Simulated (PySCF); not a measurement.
**Yb(NC)3 at several levels of theory**

Computed with PySCF 2.14.0 (density fitting, no spin-orbit coupling) at the geometry relaxed with PBE:

```xyz
7
Yb(NC)3 (singlet in the valence; each metal's 4f electrons, 13 of them, lie in its core potential, out of spins and levels)
Yb    0.0000    0.0000    0.0000
N     2.1563    0.0000    0.0000
C     3.3560    0.0000    0.0000
N    -1.0781    1.8674    0.0000
C    -1.6780    2.9064    0.0000
N    -1.0782   -1.8674    0.0000
C    -1.6780   -2.9064    0.0000
```

```json
{"level": "PBE", "basis": "Yb lcecp-1-SVP with ECP59, N def2-SVP, C def2-SVP", "state": "singlet", "HOMO (eV)": "-7.26", "gap (eV)": "2.91", "charge on Yb1 (e)": "1.17", "population of f-type functions on Yb1 (polarisation alone where 4f lies in the core)": "0.04", "dipole about the centre of mass (D)": "0.00", "largest force component (eV/Å)": "0.01"}
{"level": "wB97X", "basis": "the same", "state": "singlet", "HOMO (eV)": "-11.50", "gap (eV)": "10.16", "charge on Yb1 (e)": "1.36", "population of f-type functions on Yb1 (polarisation alone where 4f lies in the core)": "0.04", "dipole about the centre of mass (D)": "0.00", "largest force component (eV/Å)": "1.56"}
{"level": "PBE", "basis": "Yb lcecp-1-TZVP with ECP59, N def2-TZVP, C def2-TZVP", "state": "singlet", "HOMO (eV)": "-7.44", "gap (eV)": "3.07", "charge on Yb1 (e)": "1.70", "population of f-type functions on Yb1 (polarisation alone where 4f lies in the core)": "0.04", "dipole about the centre of mass (D)": "0.00", "largest force component (eV/Å)": "0.90"}
```

In the lcecp rows the 4f levels are missing from HOMO and gap, and the state counts the valence alone.

Charges are Mulliken's, which hang on the basis. The relaxation used the grid (50, 194), these runs (75, 302) or, all-electron (x2c bases, spin-free X2C Hamiltonian), (99, 590).

Question: A further run in the first row's basis gives HOMO (eV) -10.40, gap (eV) 7.73, charge on Yb1 (e) 1.29, population of f-type functions on Yb1 (polarisation alone where 4f lies in the core) 0.04, dipole about the centre of mass (D) 0.00, largest force component (eV/Å) 1.78. Which level was it?
A. CAM-B3LYP
B. revPBE
C. B3LYP

Answer: A. The others give HOMO -8.61 eV (B3LYP); -7.22 eV (revPBE).

In the first row's basis the gap widens with exact exchange: 2.9 to 3.0 eV for PBE, revPBE (none); 4.8 eV for B3LYP (a fixed share); 7.7 to 10.2 eV for CAM-B3LYP, wB97X (rising or full at long range).

A frequency check found unstable modes (1, the lowest at -12 cm⁻¹), so the relaxed geometry is a saddle point, or these are noise. An lcecp potential fixes the number of 4f electrons, so in runs with it no electron can move into or out of that shell.

Run times: 6 timed runs behind this (inputs of 7 atoms) took 6.1 to 18 s of wall time each (median 8.9 s), on 2 threads of Arm Neoverse V2. The hosts were shared with other jobs, which can slow a run.
